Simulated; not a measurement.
C2H8BN can be A, `CB(C)N`, or B, `BN(C)C`.

Computed with an electronic-structure code on PBE0-D4/def2-TZVP structures; ΔE is electronic, products minus reactants. CCSD(T)/CBS is the MP2 limit (def2-TZVPP, def2-QZVPP) plus CCSD(T) − MP2 in def2-TZVPP, frozen cores. Functionals use def2-TZVPP. B3LYP here is the variant with VWN-RPA as its local correlation; programs differ in this. One conformer a species, not always the lowest.

**Question.** Which is lower in electronic energy at CCSD(T)/CBS, and by how much? (Best estimate.)

**Answer.** The program gave: A, by 138.7 kJ/mol.

**Question.** Give E(B) − E(A) in kJ/mol with MP2/def2-TZVPP, BLYP-D4, B2PLYP, B3LYP, HF/def2-TZVPP, CCSD(T)/def2-SVP, ωB97M-V. (Best estimate.)

**Answer.** Computed: MP2/def2-TZVPP 139.4, BLYP-D4 131.6, B2PLYP 137.2, B3LYP 136.9, HF/def2-TZVPP 134.2, CCSD(T)/def2-SVP 119.8, ωB97M-V 141.8. None reverses the order clearly.

**Question.** Does the order hold for the free energy at 298.15 K (harmonic terms from PBE0-D4)? (An estimate is asked.)

**Answer.** The calculation gave: Yes: G(B) − G(A) = +142.8 kJ/mol, for one conformer each.

Largest T1 diagnostic: 0.012.

From BLYP to BHLYP (50 % exact exchange), in def2-TZVPP and without D4, E(B) − E(A) moves by +4.1 kJ/mol. At CCSD(T), def2-SVP lies −19.0 kJ/mol from the extrapolated value and def2-TZVPP −3.6 kJ/mol.

Wall times of runs on species here (12 atoms): BLYP-D4/def2-TZVPP single point (2 runs), 3.1 to 4.9 s each; B97M-V/def2-TZVPP single point (2 runs), 9.5 to 20 s each; PBE0-D4/def2-TZVP relaxation (2 runs), 34 to 36 s each; PBE0-D4/def2-TZVP vibrational analysis (2 runs), 3.2 to 5 min each. They ran on 2 threads (processor not recorded). The program was a development build.
